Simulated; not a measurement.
Problem. Neutral oganesson, [Rn] 5f14 6d10 7s2 7p6. Calculated with a radial shooting solver on a logarithmic mesh with Libxc functionals: non-relativistic Kohn-Sham, r2SCAN, spin-polarised, spherical densities, point nucleus; meta-GGA in the generalised Kohn-Sham scheme. Every spin shell is full or empty, so the densities are truly spherical. Functionals are evaluated on that one density, not self-consistently. Rank these exchange functionals by their error against the exact value of the orbitals, and give that value: LDA, B88, revPBE, RPBE, PW86, WC, AM05, SOGGA, APBE, TPSS, SCAN, r2SCAN, MS2, Tao-Mo, MVS.

Solution. Exact: -645.786 hartree. From best to worst, with 100 (|E| - |E exact|)/|E exact| (equal figures are ties): B88 0.00, MVS -0.02, SCAN -0.09, APBE +0.13, RPBE -0.28, r2SCAN -0.30, revPBE -0.31, TPSS -0.54, PW86 -0.55, WC -0.57, MS2 -0.72, Tao-Mo -0.85, SOGGA -1.58, AM05 -3.10, LDA -3.23.

The calculation behind this took 0.38 s (wall time) on one thread (processor not recorded).
